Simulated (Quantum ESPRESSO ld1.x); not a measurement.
Fm70+, configuration [Ar] 3d10 4s2.

All-electron calculation, scalar-relativistic Kohn-Sham, exchange-only LDA, spin-polarised, spherical densities, point nucleus. Program: ld1.x of Quantum ESPRESSO 7.5.

Energy parts (eV):
| part | energy |
|---|---|
| total | -819953.3 |
| kinetic | 1033241.7 |
| electron-nucleus | -1961269.1 |
| Hartree | 117376.5 |
| exchange | -9302.4 |

Orbitals (lengths in bohr, moments of r in powers of bohr; r(90%) holds 90 % of the orbital's charge):
[
 {"orbital": "1s", "occ.": "2", "eigenvalue (eV)": "-147646", "r(90%)": "0.0224", "<r^4>": "1.229e-07", "<1/r>": "144.9"},
 {"orbital": "2s", "occ.": "2", "eigenvalue (eV)": "-32278.7", "r(90%)": "0.0787", "<r^4>": "0.00001596", "<1/r>": "34.22"},
 {"orbital": "2p", "occ.": "6", "eigenvalue (eV)": "-26812.3", "r(90%)": "0.0786", "<r^4>": "0.00001600", "<1/r>": "26.97"},
 {"orbital": "3s", "occ.": "2", "eigenvalue (eV)": "-11575.0", "r(90%)": "0.187", "<r^4>": "0.0005226", "<1/r>": "12.71"},
 {"orbital": "3p", "occ.": "6", "eigenvalue (eV)": "-10064.5", "r(90%)": "0.198", "<r^4>": "0.0006489", "<1/r>": "10.73"},
 {"orbital": "3d", "occ.": "10", "eigenvalue (eV)": "-8989.97", "r(90%)": "0.185", "<r^4>": "0.0004847", "<1/r>": "9.844"},
 {"orbital": "4s", "occ.": "2", "eigenvalue (eV)": "-5759.16", "r(90%)": "0.355", "<r^4>": "0.006991", "<1/r>": "6.250"},
 {"orbital": "4p", "occ.": "0", "eigenvalue (eV)": "-5188.73", "r(90%)": "0.378", "<r^4>": "0.008856", "<1/r>": "5.506"},
 {"orbital": "5s", "occ.": "0", "eigenvalue (eV)": "-3437.02", "r(90%)": "0.579", "<r^4>": "0.05096", "<1/r>": "3.711"}
]

The highest occupied level is 4s at -5759.2 eV. For comparison, the ionisation energy in NIST's Atomic Spectra Database is 5760 eV (theoretical). In exact Kohn-Sham theory the highest level is minus the ionisation energy, but local and semilocal functionals leave it too shallow, through self-interaction and a potential that decays too fast; potentials with the right tail come closer. The density falls to 0.001 e/bohr^3 at r = 0.63 bohr.

Run on one thread of a shared host, so times are rough (Intel(R) Xeon(R) Processor @ 2.60GHz): 0.72 s of CPU time, 0.75 s wall, 17 iterations on 2153 mesh points.

Beside tabulated values, note that scalar-relativistic runs lack spin-orbit coupling.
